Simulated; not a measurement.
## Ligand exchange: B(CH3)2F + C3H6S → B(CH3)2(SH) + C3H5F

Species: B(CH3)2F, singlet; C3H6S (allyl mercaptan) `C=CCS`, singlet; B(CH3)2(SH), singlet; C3H5F (allyl fluoride) `C=CCF`, singlet. The partners trade F for SH: B–F and C–SH bonds give way to B–SH and C–F.

Shapes, held fixed at every level: PBE0-D4/def2-TZVP. Flexible molecules stand in one conformer, not always the lowest. Programs: an electronic-structure code. Electronic energies: no zero-point or thermal term.

(1) Estimate ΔE of this reaction.

## Answers

(1) The highest level, CCSD(T)/CBS estimate, gives ΔE = +94.7 kJ/mol; the levels span +88.4 to +98.1. The column of differences is taken from that level and isn't an error. No measured value is set beside it here. The CBS estimate extrapolates MP2 from def2-TZVPP and def2-QZVPP and adds CCSD(T) − MP2 in the triple-zeta set, cores frozen. Core time is wall time times threads, on shared x86 and Arm servers, and rough.

```
               level                    kind  ΔE (kJ/mol)  less CCSD(T)/CBS estimate core time (sum over the molecules)
 B3LYP-D4/def2-TZVPP           global hybrid        +91.6                       -3.1                               32 s
  PBE0-D4/def2-TZVPP           global hybrid        +88.4                       -6.3                               21 s
  wB97X-V/def2-TZVPP  range-separated hybrid        +90.5                       -4.2                               54 s
   B2PLYP/def2-TZVPP           double hybrid        +94.5                       -0.2                               38 s
      MP2/def2-TZVPP     perturbation theory        +98.1                       +3.4                                  –
     CCSD/def2-TZVPP   coupled cluster or CI        +94.9                       +0.2                                  –
CCSD(T)/CBS estimate   coupled cluster or CI        +94.7                        0.0                             12 min
```

Cost: 24 of the runs behind this (inputs of 9 to 11 atoms) took 1.4 s to 2.7 min of wall time each (median 4.3 s), on 1 to 4 threads of AMD EPYC 9R45 (Zen 5) or Arm Neoverse V2 (where recorded). For example: PBE0-D4/def2-TZVPP single point (4 runs, 9 to 11 atoms), 1.4 to 3.9 s each on 2 to 4 threads; PBE0-D4/def2-TZVP vibrational analysis (3 runs, 10 to 11 atoms), 57 s to 2.7 min each on 2 to 4 threads. The times give a sense of scale, and aren't a controlled comparison. Some hosts were shared, and the program was a development build.
